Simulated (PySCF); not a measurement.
Ligand exchange on a metal centre used in film growth or etching (Ti CH3-SH). All species are isolated molecules in the gas phase. One relaxed conformer stands for each flexible species; it need not be the lowest.

The charge on the central atom (meta-Löwdin) from two functionals at the same geometries (BP86-D3(BJ)/def2-SVP), both in PySCF: PBE-D3(BJ)/def2-TZVP and B3LYP-D3(BJ)/def2-TZVP. B3LYP has the VWN-RPA correlation part, as in Gaussian. 

```tsv
species	B3LYP-D3(BJ)/def2-TZVP (e)
0 of 4 CH3 replaced by SH ([Ti(CH3)4])	1.30
1 of 4 CH3 replaced by SH	1.24
2 of 4 CH3 replaced by SH	1.18
4 of 4 CH3 replaced by SH ([Ti(SH)4])	1.01
```

What does PBE-D3(BJ)/def2-TZVP give for each?


- 0 of 4 CH3 replaced by SH ([Ti(CH3)4]): 1.21
- 1 of 4 CH3 replaced by SH: 1.14
- 2 of 4 CH3 replaced by SH: 1.07
- 4 of 4 CH3 replaced by SH ([Ti(SH)4]): 0.90
Over these rows, drawn at random from the members with no instability flagged (it was tested for open shells, ions and some series alone), PBE minus B3LYP-D3(BJ): mean -0.10 e, from -0.11 e to -0.09 e.
